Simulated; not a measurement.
The numbers below are computed, except where a source is named.
Spin polarisation of the 5f10 shell in Cf. Start: [Rn] 5f(up 5, down 5) 7s2; electrons of 5f are moved from spin down to spin up, other shells keep equal spins. Level of theory: scalar-relativistic Kohn-Sham, PBE, spin-polarised, spherical densities, finite nucleus; Fermi nuclear charge, rms radius of each element as measured or else 0.836 A^(1/3) + 0.57 fm (a radial shooting solver on a logarithmic mesh with Libxc functionals).

\begin{tabular}{lrrrrr}
moment (Bohr magnetons) & E - E(0) (eV) & e(5f up) (eV) & e(5f down) (eV) & 7s down minus up (eV) & 6p down minus up (eV) \\ \hline
0 & 0.000 & -4.094 & -4.094 & 0.000 & 0.000 \\
1 & -0.139 & -4.363 & -3.807 & 0.047 & 0.369 \\
2 & -0.555 & -4.613 & -3.503 & 0.094 & 0.739 \\
3 & -1.250 & -4.846 & -3.180 & 0.141 & 1.110 \\
4 & -2.222 & -5.060 & -2.839 & 0.190 & 1.483 \\
\end{tabular}

At moment 4 the spin-polarisation energy is -2.222 eV and the 5f exchange splitting 2.222 eV, that is 0.555 eV per Bohr magneton; E = -I m^2/4 would give I = 0.555 eV.

Run times: 5 timed runs behind this took 0.48 s of wall time each, on one thread (processor not recorded).
